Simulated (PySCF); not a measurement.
**A failing input for LiAt⁺**

```python
from pyscf import gto, scf, mp

mol = gto.M(
    atom='Li 0 0 0; At 0 0 2.352',
    basis='def2-tzvp',
    ecp={'At': 'def2-tzvp'},
    charge=1,
    spin=1,
    verbose=4,
)
mf = scf.UHF(mol)
mf.kernel()
mp.MP2(mf, frozen=87).kernel()
mf.dip_moment()
print('orbital energies (hartree):', [e[max(0, n-3):n+3].round(4) for e, n in zip(mf.mo_energy, mol.nelec)])
```

```bash
$ OMP_NUM_THREADS=1 python input.py
```

The log, shortened:

```
[earlier lines left out]
frozen orbitals 87
Traceback (most recent call last):
  File "input.py", line 13, in <module>
    mp.MP2(mf, frozen=87).kernel()
  File "pyscf/mp/mp2.py", line 634, in kernel
    eris = self.ao2mo(mo_coeff)
           ^^^^^^^^^^^^^^^^^^^^
  File "pyscf/mp/ump2.py", line 474, in ao2mo
    return _make_eris(self, mo_coeff, verbose=self.verbose)
           ^^^^^^^^^^^^^^^^^^^^^^^^^^^^^^^^^^^^^^^^^^^^^^^^
  File "pyscf/mp/ump2.py", line 574, in _make_eris
    eris.ovov = ao2mo.general(mp._scf._eri, (orboa,orbva,orboa,orbva))
                ^^^^^^^^^^^^^^^^^^^^^^^^^^^^^^^^^^^^^^^^^^^^^^^^^^^^^^
  File "pyscf/ao2mo/__init__.py", line 304, in general
    return incore.general(eri_or_mol, mo_coeffs, *args, **kwargs)
           ^^^^^^^^^^^^^^^^^^^^^^^^^^^^^^^^^^^^^^^^^^^^^^^^^^^^^^
  File "pyscf/ao2mo/incore.py", line 134, in general
    eri1 = half_e1(eri_ao, mo_coeffs, compact)
           ^^^^^^^^^^^^^^^^^^^^^^^^^^^^^^^^^^^
  File "pyscf/ao2mo/incore.py", line 197, in half_e1
    ijmosym, nij_pair, moij, ijshape = _conc_mos(mo_coeffs[0], mo_coeffs[1], compact)
                                       ^^^^^^^^^^^^^^^^^^^^^^^^^^^^^^^^^^^^^^^^^^^^^^
  File "pyscf/ao2mo/incore.py", line 249, in _conc_mos
    if compact and iden_coeffs(moi, moj):
                   ^^^^^^^^^^^^^^^^^^^^^
  File "pyscf/ao2mo/incore.py", line 241, in iden_coeffs
    (mo1.shape==mo2.shape and abs(mo1-mo2).max() < 1e-13))
                              ^^^^^^^^^^^^^^^^^^
  File "numpy/_core/_methods.py", line 41, in _amax
    return umr_maximum(a, axis, None, out, keepdims, initial, where)
           ^^^^^^^^^^^^^^^^^^^^^^^^^^^^^^^^^^^^^^^^^^^^^^^^^^^^^^^^^
ValueError: zero-size array to reduction operation maximum which has no identity
```

Task: Which setting is at fault, why, and what does a mended input give?

Result: The frozen orbitals (87): freezing this many orbitals leaves no occupied orbital to correlate. With this edit
```diff
- mp.MP2(mf, frozen=87).kernel()
+ mp.MP2(mf, frozen=4).kernel()
```
the run finishes: E(SCF) = -268.605913 Eh, 10 cycles, E(MP2) − E(SCF) = -0.52571 Eh, ⟨S²⟩ = 0.758.

The bond length is a typed value, not an optimised one. The dipole of an ion depends on the origin. No search for the lowest solution was made.

Of two timed runs behind this (inputs of 2 atoms; 1 unconverged or failed), the shorter lasted 1.9 s of wall time and the longer 2.4 s, on one thread of Arm Neoverse N1. The hosts were shared, so the times are rough.
